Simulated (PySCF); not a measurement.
A species of formula C8H14N2 has this rotational fingerprint, computed with PBE0/pcSseg-1 in PySCF (dipole) on a GFN2-xTB geometry, gas phase:

```
Rotational constants : A = 1855, B = 988.5, C = 740.5 MHz
Dipole components    : |μa| = 0.13 D, |μb| = 1.65 D, |μc| = 0.99 D
Inertial defect      : -101.29 u·Å²
κ                    : -0.55
```

Question: Which structure is it? (One computed conformer of each.)
A. `[CH3:1][C:2]([CH3:3])([CH3:4])/[N:5]=[CH:6]/[C:7]#[C:8][CH2:9][NH2:10]` with C8–C9–N10–H 59° and -59°
B. `[CH2:1]=[CH:2][CH2:3][N:4](/[N:5]=[CH:6]\[CH3:7])[CH:8]1[CH2:9][CH2:10]1` with C1–C2–C3–N4 -121°, C2–C3–N4–N5 -92°, C3–N4–N5–C6 163°, C3–N4–C8–C9 63°
C. `[CH2:1]=[CH:2]/[C:3]([CH3:4])=[N:5]\[N:6]=[CH:7]/[CH:8]([CH3:9])[CH3:10]` with C1–C2–C3–C4 2°, C3–N5–N6–C7 102°, N6–C7–C8–C9 124°

Answer: B. It is C=CCN(/N=C\C)C1CC1, an asymmetric top, point group C1. The candidates at the same level (rigid rotor, commonest isotopes):

```
              SMILES  A (MHz)  B (MHz)  C (MHz)  μa (D)  μb (D)  μc (D)  Δ (u·Å²)  point group                        rotor
C=C/C(C)=N\N=C/C(C)C     2249    690.4    609.2    0.37    1.64    1.15   -127.10           C1  near-prolate asymmetric top
  CC(C)(C)/N=C/C#CCN     3225    454.5    438.6    1.04    1.17    0.00   -116.48           Cs  near-prolate asymmetric top
  C=CCN(/N=C\C)C1CC1     1855    988.5    740.5    0.13    1.65    0.99   -101.29           C1               asymmetric top
```

`CC(C)(C)/N=C/C#CCN` has A 74 % too high; `C=C/C(C)=N\N=C/C(C)C` has B 30 % too low. No structure here is proved a minimum.

Timing: 3 timed runs behind this (PBE0/pcSseg-1 NMR shielding; inputs of 24 atoms) took 53 s to 2.7 min of wall time each, on one thread of Arm Neoverse V1 (where recorded). Some hosts were shared with other jobs.
